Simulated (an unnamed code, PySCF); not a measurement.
Stretching the B1–H2 bond in BH3O (SMILES BO) (multiplicity 1 held, fragments rigid). Energies count from the point at 1.192 Å.
Geometry at that point (charge 0, multiplicity 1):
```xyz
5

B     -0.448    -0.553     0.061
H     -0.338    -1.338     0.952
H     -1.302    -0.642    -0.773
O      0.445     0.460     0.028
H      0.321     1.070    -0.707
```

Restricted levels (R-, RO-) in cc, def2 and unpolarised 6-31G sets keep to the state of the molecule at rest. U- levels take the lowest unrestricted solution at each point, which mixes spins at long bonds. Active spaces are followed from a long bond inwards. Curves can end on different states.

Frozen-core correlation. Rows in 3-21G, 6-31G* carry no dispersion term and start afresh at each structure (6-31G* with six Cartesian d functions).

The values were computed with the unnamed code (Gaussian basis) for Hartree–Fock, density functionals and correlated methods; PySCF for 3-21G rows, 6-31G* rows. Each number belongs to the level named beside it.

```csv
level,energy at R = 3.814 Å (kJ/mol)
R-HF/3-21G,784.5
R-HF/6-31G*,774.8
U-HF/cc-pVTZ,372.4
U-B3LYP/6-31G*,466.8
R-MP2/cc-pVTZ,(withheld)
U-MP2/cc-pVTZ,452.7
R-CCSD/cc-pVTZ,498.6
"FIC-MRCISD on CASSCF(2,2)/cc-pVTZ",453.9
"FIC-MRCISD+Q on CASSCF(2,2)/cc-pVTZ",460.1
```

At this length restricted CCSD ends too high (498.6 kJ/mol, against 460.1 from FIC-MRCISD+Q): this is a failure of coupled cluster on a closed-shell reference as the bond breaks, not the bond's true energy.

**Question.** Fill in the missing entries.

**Answer.** 
- R-MP2/cc-pVTZ, energy at R = 3.814 Å (kJ/mol): 612.9

Doubts at one or more of the structures used: a restricted determinant that unrestricted orbitals would lower (R-HF/3-21G, R-HF/6-31G*, R-MP2/cc-pVTZ, R-CCSD/cc-pVTZ); a spin-contaminated determinant (U-HF/cc-pVTZ, U-B3LYP/6-31G*, U-MP2/cc-pVTZ); other coupled-cluster roots lie near (R-CCSD/cc-pVTZ); T1 above 0.05 (R-CCSD/cc-pVTZ).

The unnamed code is an electronic-structure program.
